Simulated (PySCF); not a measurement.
Isomers of H4B2Si. Gas-phase values, no solvent. One relaxed conformer stands for each flexible species; it need not be the lowest. Strings in code marks are SMILES.

These are PBE-D3(BJ)/def2-TZVP // B3LYP-D3(BJ)/def2-TZVP (PySCF) values and carry that method's errors. Delta-SCF ions had no search for a lower state. Excitations are Tamm–Dancoff values on a coarser integration grid. The basis has no diffuse functions, so Rydberg states are missing or too high.

```json
[
 {"species": "`B1B[SiH2]1`", "S1 excitation (TDA) (eV)": "4.25", "S1 oscillator strength": "0.003", "vertical ionisation energy (Delta-SCF) (eV)": "9.12", "HOMO–LUMO gap (eV)": "3.37", "LUMO (eV)": "-2.77"},
 {"species": "`B=B[SiH3]`", "S1 excitation (TDA) (eV)": "3.10", "S1 oscillator strength": "0.004", "vertical ionisation energy (Delta-SCF) (eV)": "–", "HOMO–LUMO gap (eV)": "[?]", "LUMO (eV)": "[?]"},
 {"species": "`B(/[H])=[SiH]/B`", "S1 excitation (TDA) (eV)": "1.78", "S1 oscillator strength": "0.000", "vertical ionisation energy (Delta-SCF) (eV)": "8.38", "HOMO–LUMO gap (eV)": "1.71", "LUMO (eV)": "-3.84"},
 {"species": "`B(=[SiH2])B`", "S1 excitation (TDA) (eV)": "[?]", "S1 oscillator strength": "0.000", "vertical ionisation energy (Delta-SCF) (eV)": "8.36", "HOMO–LUMO gap (eV)": "2.12", "LUMO (eV)": "[?]"}
]
```

**Question.** Complete the blanks.

**Answer.** 
- `B=B[SiH3]`, HOMO–LUMO gap (eV): -0.26
- `B=B[SiH3]`, LUMO (eV): -5.18
- `B(=[SiH2])B`, S1 excitation (TDA) (eV): 2.23
- `B(=[SiH2])B`, LUMO (eV): -3.44
